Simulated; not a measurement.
The numbers below are computed, except where a source is named.
Excited configurations of the rutherfordium ion Rf3+: one electron is placed in a higher orbital outside [Rn] 5f14. The ground configuration is [Rn] 5f14 7s1. Level of theory: scalar-relativistic Kohn-Sham, PBE, spin-polarised, spherical densities, finite nucleus; open shells are filled with parallel spins first (spin-orbit coupling, left out, can overturn this in heavy ions); Fermi nuclear charge, rms radius 5.95 fm (estimated from 0.836 A^(1/3) + 0.57 fm) (a radial shooting solver on a logarithmic mesh with Libxc functionals). Excitation = E - E(ground); binding = E(ion) - E, where the ion is the core of charge +4; n* = 4/sqrt(2 binding) in atomic units, and the quantum defect is n - n*.

\begin{tabular}{lrrrr}
outer orbital & excitation (eV) & binding (eV) & quantum defect & <r> (bohr) \\ \hline
6d & 1.356 & 30.879 & 3.345 & 2.157 \\
6f & 18.094 & 14.141 & 2.076 & 4.339 \\
7p & 8.754 & 23.482 & 3.955 & 3.439 \\
7d & 16.623 & 15.612 & 3.266 & 4.755 \\
7f & 22.871 & 9.365 & 2.179 & 7.493 \\
\end{tabular}

The Delta-SCF ionisation energy is 32.235 eV (NIST Atomic Spectra Database: 31.87 eV, theoretical). Self-interaction in the functional shifts the binding energies and quantum defects, so they are the method's values and not measured ones.

Timing: 7 timed runs behind this needed 0.19 to 0.23 s of wall time each (median 0.2 s), on one thread (processor not recorded).
